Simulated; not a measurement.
Reactions of BClH2O2, SMILES `OB(O)Cl`.

Computed with an electronic-structure code on PBE0-D4/def2-TZVP structures; ΔE is electronic, products minus reactants. CBS: MP2 limit from def2 TZ/QZ plus the TZ coupled-cluster correction, frozen cores. This one scheme is used for every species, atoms too. Functionals use def2-TZVPP. B3LYP here is the variant with VWN-RPA as its local correlation; programs differ in this. No spin–orbit coupling; open shells (•) take unrestricted orbitals. Spin–orbit coupling would lower the free atoms: a little for B, Cl, O. Elements past krypton have def2 core potentials. For Se, Te outer-core shells are correlated without core-valence functions, so the limit isn't a true one: a few kJ/mol of doubt a bond, and 10 to 20 or more in all where bonds break to atoms. Scalar relativity is left out up to krypton. One conformer a species, not always the lowest.

```
                                   reaction  B2PLYP (kcal/mol)  B3LYP-D4 (kcal/mol)  CCSD(T)/CBS(def2) (kcal/mol)
         `OB(O)Cl` → B• + Cl• + 2 H• + 2 O•              593.1                595.2                         599.1
          `OB(O)Cl` + NH₃ → `NB(O)Cl` + H₂O                4.4                  3.9                           3.4
`OB(O)Cl` + `CC[SeH]` → `CC[Se]B(O)O` + HCl                7.8                  7.1                           5.9
 `OB(O)Cl` + `OB(O)O` → `OB(O)OB(O)O` + HCl               -6.8                 -7.6                          -7.5
            `OB(O)Cl` → `O[B]Cl`• + `[OH]`•              148.6                146.8                         152.1
    `OB(O)Cl` + SiH₄ → `OB([SiH3])Cl` + H₂O               35.5                 34.4                          32.9
`OB(O)Cl` + `C=COCO` → `C=COB(O)Cl` + `OCO`                2.1                  1.9                           2.0
`OB(O)Cl` + `CC[TeH]` → `CC[Te]B(O)O` + HCl               11.8                 11.2                           9.6
```

Largest T1 diagnostic: 0.015, for `O[B]Cl`•.

Wall-clock times of runs on species here (2 to 13 atoms): PBE0-D4/def2-TZVPP single point (18 runs), 0.2 to 10 s each on 2 to 4 threads, plus one NVIDIA H100 GPU for 2 of the runs; PBE0-D4/def2-TZVP vibrational analysis (12 runs), 0.8 s to 4 min each on 2 to 4 threads. They ran on various AMD EPYC and Arm Neoverse processors (where recorded). Some hosts and some GPUs were shared, and the program was a development build.
